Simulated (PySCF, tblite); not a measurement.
Isomers of C7H8P2. Calculated harmonic vibrations of the isolated species, GFN2-xTB (tblite), most abundant isotopes, no scaling. This tight-binding method is rough: wavenumbers can miss measured ones by several per cent, in bad cases by 10 to 20. Modes of hydrogen on phosphorus can be 10 to 20 % off. One conformer each.

Electronic energies: PBE0-D3(BJ)/def2-SVP at its own geometries (PySCF, gas phase).

```csv
SMILES,"electronic energy, lowest = 0 (kcal/mol)"
C=Cc1ccpc(C)p1,21.7
c1cpc(C2CC2)cp1,25.9
[H]/P=P/Cc1ccccc1,0.0
```

**Question.** How do GFN2-xTB zero-point energies change the relative energies?

**Answer.** 
```tsv
SMILES	ZPE (kcal/mol)	of it from modes above 1550 cm⁻¹	electronic (kcal/mol)	with ZPE, lowest = 0 (kcal/mol)	lowest mode (cm⁻¹)	rings
[H]/P=P/Cc1ccccc1	78.6	38.2	0.0	0.0	10	1
C=Cc1ccpc(C)p1	78.3	37.1	21.7	21.4	12	1
c1cpc(C2CC2)cp1	79.7	34.8	25.9	27.0	54	2
```

The zero-point energies span 1.4 kcal/mol, from `C=Cc1ccpc(C)p1` to `c1cpc(C2CC2)cp1`. The order is unchanged.

**Question.** And how do the electronic energies of GFN2-xTB itself compare?

**Answer.** `[H]/P=P/Cc1ccccc1` 0.0; `C=Cc1ccpc(C)p1` 35.2; `c1cpc(C2CC2)cp1` 29.1 kcal/mol, lowest = 0. Against the energies above, taken from the same isomer `[H]/P=P/Cc1ccccc1`, the largest difference is 13.5 kcal/mol. The two levels were optimised apart and needn't hold the same conformer.

Wall-clock times with 17 atoms in the input: PBE0-D3(BJ)/def2-SVP geometry optimisation in PySCF (3 runs), 1.8 to 3.1 min each. They ran on one thread of Arm Neoverse V1. The times give a sense of scale. The hosts were shared with other jobs.
